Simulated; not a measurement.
`Cl[SiH]1CO1` + `C=C(F)C[SiH3]` → `[SiH3]C[SiH]1CO1` + `C=C(F)Cl`  (formal exchange of groups at the Si–Cl bond)

Gas-phase electronic energies from the program, PBE0-D4/def2-TZVP geometries. CBS: MP2 limit from def2 TZ/QZ plus the TZ coupled-cluster correction, frozen cores. Functionals use def2-TZVPP. B3LYP here is the variant with VWN-RPA as its local correlation; programs differ in this. Each species was taken in one conformer, which may not be the lowest.

```json
{"level": "r2SCAN-D4", "ΔE (kJ/mol)": "122.8", "difference from CCSD(T)/CBS": "-4.3"}
{"level": "B3LYP-D4", "ΔE (kJ/mol)": "124.8", "difference from CCSD(T)/CBS": "-2.3"}
{"level": "B2PLYP", "ΔE (kJ/mol)": "127.3", "difference from CCSD(T)/CBS": "0.2"}
{"level": "MP2/def2-TZVPP", "ΔE (kJ/mol)": "127.4", "difference from CCSD(T)/CBS": "0.3"}
{"level": "CCSD/def2-TZVPP", "ΔE (kJ/mol)": "128.3", "difference from CCSD(T)/CBS": "1.2"}
{"level": "CCSD(T)/def2-TZVPP", "ΔE (kJ/mol)": "125.3", "difference from CCSD(T)/CBS": "-1.8"}
{"level": "MP2/def2-QZVPP", "ΔE (kJ/mol)": "128.5", "difference from CCSD(T)/CBS": "1.4"}
{"level": "HF/CBS(def2)", "ΔE (kJ/mol)": "142.3", "difference from CCSD(T)/CBS": "15.2"}
{"level": "MP2/CBS(def2)", "ΔE (kJ/mol)": "129.3", "difference from CCSD(T)/CBS": "2.2"}
{"level": "CCSD/CBS(def2)", "ΔE (kJ/mol)": "130.1", "difference from CCSD(T)/CBS": "3.0"}
{"level": "CCSD(T)/CBS", "ΔE (kJ/mol)": "127.1", "difference from CCSD(T)/CBS": "0"}
```

Largest T1 diagnostic among the species: 0.013.

From PBE to PBE0 (25 % exact exchange), in def2-TZVPP and without D4, ΔE moves by +6.0 kJ/mol. In def2-TZVPP, CCSD(T) changes the Hartree–Fock value by −16.9 kJ/mol (the triples alone add −2.9 kJ/mol) and MP2 changes it by −14.8 kJ/mol.

CCSD(T)/CBS has its own doubt, a few kJ/mol and more with outer-core shells, so smaller differences from it don't rank the levels.

Wall times of runs on species here (6 to 13 atoms): PBE0-D4/def2-TZVPP single point (4 runs), 3 to 4.1 s each; r2SCAN-D4/def2-TZVPP single point (4 runs), 4.4 to 6.5 s each; PBE0-D4/def2-TZVP relaxation (4 runs), 23 to 47 s each; CCSD(T)/def2-TZVPP single point (4 runs), 21 s to 4.2 min each. They ran on 2 to 4 threads of Arm Neoverse V1 (where recorded). Some hosts were shared, so the times are rough. The program was a development build.
